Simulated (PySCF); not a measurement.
# Static response to an electric field

Species: C7H8.
Cartesian coordinates in Å at the GFN2-xTB level; atoms count from 1:
```
atom  x, y, z in Å
C1     2.519   -1.065    0.053
C2     1.659   -0.382   -0.421
C3     0.611    0.456   -0.972
C4    -0.449    0.743    0.065
C5    -0.602    1.968    0.564
C6    -1.299   -0.352    0.512
C7    -1.207   -1.620    0.129
H8     3.280   -1.665    0.456
H9     1.054    1.394   -1.317
H10    0.162   -0.050   -1.832
H11    0.018    2.794    0.256
H12   -1.353    2.188    1.304
H13   -2.062   -0.065    1.226
H14   -0.459   -1.966   -0.563
H15   -1.876   -2.370    0.517
```

Level: wB97X-D/def2-SVPD (PySCF), static field, nuclei fixed, core orbitals frozen in the response. The polarisability tensor in these axes (au):

```
x    80.76  -6.16  -2.09
y    -6.16 105.62   4.85
z    -2.09   4.85  64.06
```

Diagonalise the tensor; give its mean and Δα, where Δα² is half the sum of the squared differences of the eigenvalues.

Principal values 63.39, 79.37 and 107.69 au; mean 83.48 au = 12.37 Å³ = 13.76 × 10⁻⁴⁰ C²·m²/J; Δα = 38.86 au (47 % of the mean).

What is the dipole moment, and where does it point?

(-0.38, 0.27, -0.16) D, 0.49 D in size, pointing from the negative to the positive side. Measured along this direction, the outermost atoms are H8 at the negative end and H12 at the positive end.

What depolarisation ratio follows for Rayleigh scattering of linearly polarised light, taking the static tensor?

ρ = 3Δα²/(45ᾱ² + 4Δα²) = 4529.3/(313617 + 6039.1) = 0.0142.

What are the principal values of the traceless quadrupole moment, Θ = ½Σq(3rr − r²1), about the centre of nuclear charge?

-3.52, -0.02, 3.54 D·Å. The values depend on the origin, since the dipole doesn't vanish. The electronic extent ⟨r²⟩ about the same centre is 800 bohr², a root-mean-square distance of 2.12 Å for the 50 electrons.

Orientational against electronic polarisability at 250 K (dilute gas, rigid molecules)?

In Gaussian units μ²/3kT = 2.35 Å³ against 12.37 Å³, a ratio of 0.19; the Debye molar polarisation (4π/3)N_A(α + μ²/3kT) is 37.1 cm³/mol, leaving out the vibrational part.

Directions of the eigenvectors, and the extent of the frame along each?

Largest value along (-0.23, 0.97, 0.12), where the nuclei span 5.03 Å; middle along (0.97, 0.24, -0.06), 5.17 Å; least along (0.08, -0.10, 0.99), 2.85 Å. 

Isolated species at its GFN2-xTB geometry (one conformer only).

Time and hardware: the TDDFT wB97X-D/def2-SVPD run behind this (15 atoms in its input) needed 49 s (wall time) on one thread of Arm Neoverse V1, with a peak memory of 0.86 GiB. The host was shared with other jobs.
